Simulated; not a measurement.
The same ligand exchange along the group Mg, Zn, Cd.

Gas-phase electronic energies from the program, PBE0-D4/def2-TZVP geometries. CCSD(T)/CBS adds triple-zeta CCSD(T) − MP2 to the extrapolated MP2 energy (def2 sets, frozen cores). This one scheme is used for every species. Functionals use def2-TZVPP. def2 core potentials past Kr. For Cd, Mg outer-core shells are correlated without core-valence functions, which leaves a few kJ/mol of doubt a bond. Scalar relativity is left out up to krypton. Each species was taken in one conformer, which may not be the lowest.

| reaction | ωB97X-V (kJ/mol) | B97M-V (kJ/mol) | CCSD(T)/def2-SVP (kJ/mol) | HF/CBS(def2) (kJ/mol) | CCSD(T)/CBS(def2) (kJ/mol) |
| --- | --- | --- | --- | --- | --- |
| `C[S][Mg][Cl]` + HCl → `[Cl][Mg][Cl]` + CH₃SH | -88 | -87 | -88 | -102 | -83 |
| `C[S][Zn][Cl]` + HCl → `[Cl][Zn][Cl]` + CH₃SH | -48 | -46 | -47 | -69 | -46 |
| `C[S][Cd][Cl]` + HCl → `[Cl][Cd][Cl]` + CH₃SH | -42 | -40 | -38 | -63 | -37 |

Largest T1 diagnostic: 0.013, for `C[S][Zn][Cl]`.

Wall times of runs on species here (2 to 7 atoms): CCSD(T)/def2-SVP single point (6 runs), 0.1 to 13 s each; PBE0-D4/def2-TZVP vibrational analysis (8 runs), 1.5 s to 3.4 min each. They ran on 2 to 4 threads of Arm Neoverse V2 or Intel Xeon 6975P-C (where recorded). Some hosts were shared with other jobs. The program was a development build.
